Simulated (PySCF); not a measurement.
C6H7FNSi (doublet state).
Geometry (GFN2-xTB, Å), atoms numbered from 1 in this order:
```
atom  x, y, z in Å
C1     2.2694   -1.1285    1.0618
C2     1.0544   -1.1078    0.5219
C3     0.3761    0.0617    0.0331
C4     0.8002    1.3646   -0.0940
C5    -0.2563    2.1019   -0.6642
C6    -1.2875    1.2322   -0.8638
N7    -0.9252   -0.0156   -0.4314
Si8   -1.9345   -1.4325   -0.5457
F9    -2.1539   -1.9740    0.9668
H10    2.7182   -2.0449    1.4022
H11    2.8514   -0.2316    1.1832
H12    0.4939   -2.0326    0.4202
H13    1.7612    1.7484    0.1844
H14   -0.2537    3.1494   -0.8947
H15   -2.2636    1.4073   -1.2716
H16   -3.2577   -1.0891   -1.0197
```

The hyperfine couplings belong to this conformer and change with its torsions.

Identity: `[SiH](n1c(C=C)ccc1)F` [radical].

Method used: PySCF 2.14.0, UKS B3LYP, pcH-1 on C F H N Si, non-relativistic, mean-field spin-orbit, GIAO. One conformer (not necessarily the lowest) at the GFN2-xTB geometry, without solvent, vibrations or thermal averaging. The geometry wasn't refined by DFT: couplings that depend on bond lengths, twists or pyramidal angles can differ widely from those at the functional's own minimum, by a factor of two or more for some ions and for spin on atoms past the first row. No stability test was run, so a lower SCF solution isn't excluded.

(1) Give the principal g shifts and their parts.

(2) How much does each term add to the isotropic shift?

(3) What effective moment and Curie constant follow for a powder?

(4) In a frozen sample, at which fields do the three g values resonate at 9.5, 34, 94 and 263 GHz (hyperfine left aside), and which band first spreads them over more than twice a line width of 0.5 mT?

Answers

(1) 
```
                    Δg (ppm)      1     2     3
relativistic mass correction   -179  -179  -179
            gauge correction     75    11    69
   orbital Zeeman/spin–orbit  -1210   -51   372
                       total  -1315  -219   261
```

So g = 2.00100, 2.00210, 2.00258 and g_iso = 2.00190; the tensor is rhombic: the two nearest values differ by 30 % of g3 − g1. Axes: g1 points within 13° of the Si8–H16 bond.

(2) The orbital-Zeeman/spin–orbit term -297, the mass correction -179 and the gauge correction 52 ppm, for a total of -424 ppm. The orbital-Zeeman/spin–orbit term is the largest in size. The mass correction is the same along every axis, so the anisotropy comes from the other two: their spans along these axes are 64 (gauge) and 1582 ppm (orbital Zeeman/spin–orbit).

(3) With the mean of g² = 4.0076 and S(S+1) = 0.75: μ_eff = √(⟨g²⟩S(S+1)) = 1.734 μB and χT = 0.12505·⟨g²⟩·S(S+1) = 0.376 cm³ K/mol (cgs; spin-Hamiltonian part alone).

(4) 
| band | GHz | B(g3) mT | B(g2) mT | B(g1) mT | spread mT |
| --- | --- | --- | --- | --- | --- |
| X | 9.5 | 338.94 | 339.02 | 339.21 | 0.27 |
| Q | 34.0 | 1213.05 | 1213.34 | 1214.00 | 0.96 |
| W | 94.0 | 3353.72 | 3354.52 | 3356.36 | 2.64 |
| J | 263.0 | 9383.27 | 9385.52 | 9390.66 | 7.39 |

The spread grows in proportion to the frequency. W band is the first where it exceeds 1.0 mT.

Largest spin populations (Mulliken): Si8 (+0.81) and H16 (+0.08). No atom but Si8 exceeds +0.15. The angles at Si8 add up to 322.9°, so it is pyramidal.

The HOMO–LUMO gaps are 4.82 eV among the α and 2.50 eV among the β orbitals.

Time and hardware: the PySCF run behind this (16 atoms in its input) took 2.2 min of wall time on one thread of Arm Neoverse V2, with a peak memory of 1.1 GiB. The host was shared with other jobs.
